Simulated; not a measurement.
Basis sets compared for Ga(NH2tBu)Cl3 (C₄H₁₁Cl₃GaN). Total charge 0; singlet. Geometry PBE-D4/def2-SVP. The program on 2 threads of AMD EPYC 7R13 on a shared host and a share (18 GiB) of an NVIDIA H100 80GB HBM3; times are rough, and most runs start from earlier orbitals.

| atom | x (Å) | y (Å) | z (Å) |
| --- | --- | --- | --- |
| Ga1 | 0.712 | 2.013 | 1.528 |
| N2 | 0.411 | 0.924 | -0.230 |
| C3 | -0.165 | -0.469 | -0.362 |
| C4 | -0.197 | -0.823 | -1.857 |
| C5 | 0.743 | -1.439 | 0.403 |
| C6 | -1.582 | -0.459 | 0.222 |
| H7 | -0.150 | 1.580 | -0.798 |
| H8 | 1.348 | 0.950 | -0.668 |
| H9 | -0.835 | -0.116 | -2.427 |
| H10 | -0.612 | -1.840 | -2.003 |
| H11 | 0.821 | -0.810 | -2.298 |
| H12 | 1.779 | -1.423 | 0.005 |
| H13 | 0.794 | -1.186 | 1.479 |
| H14 | 0.356 | -2.471 | 0.298 |
| H15 | -1.578 | -0.195 | 1.297 |
| H16 | -2.230 | 0.274 | -0.301 |
| H17 | -2.039 | -1.461 | 0.104 |
| Cl18 | 1.575 | 3.732 | 0.477 |
| Cl19 | 2.113 | 0.872 | 2.746 |
| Cl20 | -1.263 | 2.346 | 2.386 |

Binding counts from free atoms (Ga doublet, N quartet, C triplet, H doublet, Cl doublet) in the same basis, without a counterpoise term.

```csv
level,functions,energy (Eh),HOMO (eV),LUMO (eV),binding per atom (eV),wall time
PBE-D4/def2-SVP,211,-3517.5115,-6.77,-1.19,3.94,3 s
PBE0-D4/def2-SVP,211,-3517.7105,-8.25,-0.23,3.90,2.9 s
```

Problem. Estimate the rows for PBE-D4/def2-TZVP (with forces), PBE0-D4/def2-TZVP.

Solution. 
| level | functions | energy (Eh) | HOMO (eV) | LUMO (eV) | binding per atom (eV) | wall time |
| --- | --- | --- | --- | --- | --- | --- |
| PBE-D4/def2-TZVP (with forces) | 380 | -3518.4667 | -7.03 | -1.52 | 3.90 | 2.5 s |
| PBE0-D4/def2-TZVP | 380 | -3518.6538 | -8.45 | -0.56 | 3.85 | 3.3 s |
